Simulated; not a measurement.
Relaxations of different proposals for one formula. H8O2Si3, drawn as O[Si](O)([SiH3])[SiH3]. Multiplicity 1 throughout.

Start A:

```xyz
13

O     -0.1139    -1.4744     1.4026
Si     0.0996    -0.5055     0.0022
O      0.4472    -1.5114    -1.3448
Si     1.7912     0.9130     0.3349
Si    -1.7635     0.6620    -0.3912
H     -0.8726    -2.0713     1.1817
H      0.4405    -2.4322    -0.9802
H      2.8332     0.6767    -0.6750
H      2.3467     0.6994     1.6793
H      1.2957     2.2926     0.2209
H     -1.5716     1.4909    -1.5902
H     -2.0482     1.5256     0.7642
H     -2.8843    -0.2653    -0.6044
```
Charge 0, spin multiplicity 1.

Method: B3LYP (VWN5)/def2-TZVP, restricted.

```
                                                                                       start  first stationary point  final structure  point group; torsions H6-O1-Si2-Si4, Si4-Si2-O3-H7, Si5-Si2-Si4-H8 (°)  ΔE (kcal/mol)
-  -----------------------------------------------------------------------------------------  ----------------------  ---------------  ----------------------------------------------------------------------  -------------
A  torsions set: H6-O1-Si2-Si4 = 180 deg, Si4-Si2-O3-H7 = 120 deg, Si5-Si2-Si4-H8 = -120 deg                 minimum       same bonds                                                       C2; 176, 52, -171            0.0
B   torsions set: H6-O1-Si2-Si4 = 180 deg, Si4-Si2-O3-H7 = -60 deg, Si5-Si2-Si4-H8 = -60 deg                 minimum       same bonds                                                      C1; -173, -88, -61            1.4
C     torsions set: H6-O1-Si2-Si4 = 60 deg, Si4-Si2-O3-H7 = -120 deg, Si5-Si2-Si4-H8 = 0 deg                 minimum       same bonds                                                       C2; -52, -176, 53            0.0
D  torsions set: H6-O1-Si2-Si4 = 180 deg, Si4-Si2-O3-H7 = -120 deg, Si5-Si2-Si4-H8 = -60 deg                 minimum       same bonds                                                      Cs; 168, -168, -59            1.2
E      torsions set: H6-O1-Si2-Si4 = -60 deg, Si4-Si2-O3-H7 = 0 deg, Si5-Si2-Si4-H8 = 60 deg                 minimum       same bonds                                                         Cs; -43, 43, 61            1.2
F                                                        force-field geometry of the drawing                 minimum       same bonds                                                      C1; -173, -88, 180            1.4
```

ΔE is the electronic energy of the final structure above the lowest one found. Bonds are judged by distance (1.2 times the sum of covalent radii, 1.32 for bridging hydrogen, 1.5 where pieces are held stiffly; atoms across a flat four-ring of two O, N, S or halogen bridges, and doubly bridged s-block atoms, are not joined). A few starts can't show that the lowest structure is among them.
